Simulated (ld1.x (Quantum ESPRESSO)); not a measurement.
# PBEsol ultrasoft dataset for Cr, non-relativistic all-electron reference.

- Element: chromium (Cr)
- Generator: ld1.x (Quantum ESPRESSO) 7.5
- Type: ultrasoft
- Functional: PBEsol
- Relativity: non-relativistic
- Frozen core: [Ne]
- Valence charge: 14
- Reference configuration: 3s2 3p6 3d5 4s1 4p0
- Partial waves: 3s (bound): rcut 1.30, rcutus 1.40 bohr; 4s (bound): rcut 1.30, rcutus 1.40 bohr; 3p (bound): rcut 1.35, rcutus 1.60 bohr; 4p (bound, empty): rcut 1.35, rcutus 1.60 bohr; 3d (bound): rcut 1.55, rcutus 1.80 bohr; 3d channel at 0.75 Ry: rcut 1.55, rcutus 1.80 bohr
- Local potential: all-electron potential smoothed inside 1.75 bohr (lloc = -1)
- Core correction: Bessel-smoothed model core, default radius (core density twice the valence density)
- Augmentation charge: PSQ, inside the norm-conserving radii

Calculated quality:

* Cutoffs needed: 35 Ry and 60 Ry (the cutoffs (Ry, on a coarse ladder) from which the occupation-weighted sum of valence levels, in a spherical-Bessel basis at the reference potential, stays within 10 and 1 mRy of its value at 400 Ry)
* Ghost test: no extra level below or beside the all-electron valence levels (s, p, d, f tested) (spherical-Bessel basis up to 400 Ry, 20 bohr box)
* Configuration tests: 1 of 7 tests not solved or not reliable; not counted: 3s2 3p6 3d2 4s0 4p0 (solver errors, printed error -1180 eV)
* Lowest eigenvalue of the overlap operator: 0.13 (p channel)
* Density cutoff estimated by the generator: 190 Ry

Generation and tests took about 3.4 s on one core of a shared server CPU.
